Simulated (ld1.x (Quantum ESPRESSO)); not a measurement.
Md, TM semilocal: configuration errors across variants

Md (Z = 101), norm-conserving Troullier–Martins (semilocal form), made with ld1.x (Quantum ESPRESSO) 7.5 (PBE, scalar-relativistic). Core [Rn], reference 5f13 6d1 7s1 7p0. Waves: 7s (bound): rc 2.70 bohr; 7p (bound, empty): rc 4.20 bohr; 6d (bound): rc 3.40 bohr; 5f (bound): rc 0.85 bohr. Local part: the f channel. Core correction: a·sin(br)/r model core, default radius (core density twice the valence density).

All-electron excitation energies from the reference (eV): (1) 5f13 6d0 7s2 7p0 -3.702; (2) 5f13 6d0 7s1 7p0 3.107; (3) 5f13 6d0 7s0 7p0 15.892; (4) 5f13 6d1 7s0 7p0 6.725; (5) 5f12 6d1 7s1 7p0 11.077; (6) 5f13 6d0.5 7s1.5 7p0 -1.850; (7) 5f12 6d1 7s2 7p0 3.349.

A semilocal file is local in each channel, so a ghost entry of none says nothing of the separable form that plane-wave codes build from it.

Tests that are not counted but printed errors over 1 eV. “all radii but the core radius scaled by about 0.77 (s 2.08, p 3.22, d 2.62, f 0.66 bohr)”: 5f12 6d1 7s1 7p0 (solver errors, printed error -3.7 eV); 5f12 6d1 7s2 7p0 (solver errors, printed error -14.7 eV).

Errors AE − PS in meV (a dash: test not solved or not reliable):

```tsv
change	(1)	(2)	(3)	(4)	(5)	(6)	(7)	bound ghosts
base	+1.7	-4.5	-72	-7.6	-413	+1.5	-432	none
all radii but the core radius scaled by about 0.77 (s 2.08, p 3.22, d 2.62, f 0.66 bohr)	-0.6	+1.4	-67	-5.8	–	+1.0	–	not determined
all radii but the core radius scaled by about 0.83 (s 2.24, p 3.46, d 2.80, f 0.70 bohr)	+1.7	-2.8	-71	-5.0	-199	+1.6	-173	none
all radii but the core radius scaled by about 0.91 (s 2.44, p 3.80, d 3.08, f 0.78 bohr)	+1.9	-4.4	-74	-6.0	-346	+1.6	-347	none
all radii but the core radius scaled by about 0.96 (s 2.60, p 4.04, d 3.28, f 0.82 bohr)	+1.5	-4.9	-74	-7.1	-395	+1.5	-414	none
all radii but the core radius scaled by about 1.05 (s 2.84, p 4.42, d 3.58, f 0.90 bohr)	+2.0	-3.7	-70	-8.4	-438	+1.7	-455	none
all radii but the core radius scaled by about 1.11 (s 3.00, p 4.68, d 3.78, f 0.94 bohr)	+2.6	-2.1	-66	-9.5	-461	+1.8	-470	none
all radii but the core radius scaled by about 1.18 (s 3.18, p 4.96, d 4.02, f 1.00 bohr)	+3.6	+0.7	-61	-11	-483	+2.1	-477	none
all radii but the core radius scaled by about 1.25 (s 3.36, p 5.24, d 4.24, f 1.06 bohr)	+4.9	+4.9	-54	-13	-504	+2.3	-476	none
all radii but the core radius scaled by about 1.32 (s 3.56, p 5.52, d 4.48, f 1.12 bohr)	+7.0	+8.1	-51	-24	-550	+3.3	-477	none
```

Q: Give the same row for: all radii but the core radius scaled by about 1.37 (s 3.68, p 5.74, d 4.64, f 1.16 bohr).

A: +7.7, +13, -47, -27, -550, +3.3, -452; bound ghosts: none.

Cost: 11 timed runs behind this needed 2.5 to 2.8 s of wall time each (median 2.5 s), on one thread (processor not recorded).
